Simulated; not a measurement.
All-electron atom: In2+ in [Kr] 4d8 5s1 5d2 (not the ground configuration). Method: Dirac Kohn-Sham, BP86, spin-unpolarised, spherical densities, point nucleus; open shells fill j = l - 1/2 first; computed with a radial shooting solver on a logarithmic mesh with Libxc functionals.

Normalised radial functions P(r) = r R(r) (large component), r in bohr:

r           4p1/2
0.00288    0.0095
0.003872   0.0147
0.005205   0.0230
0.006998   0.0362
0.009409   0.0569
0.01265    0.0887
0.01701    0.1358
0.02287    0.2015
0.03074    0.2846
0.04133    0.3734
0.05557    0.4369
0.07471    0.4209
0.1005     0.2622
0.1351    -0.0609
0.1816    -0.4531
0.2441    -0.6730
0.3282    -0.4596
0.4413     0.1988
0.5933     0.9245
0.7977     1.2227
1.072      0.9659
1.442      0.4930
1.939      0.1583
2.606      0.0292
3.504      0.0027
4.711      0.0001
6.334      0.0000
8.516      0.0000
11.45      0.0000

4p1/2: eigenvalue -119.87 eV, 2 radial nodes at r = 0.129, 0.409 bohr, <r> = 0.887 bohr, 90 % of the charge inside 1.30 bohr.

The calculation behind this took 0.19 s of wall time on one thread (processor not recorded).
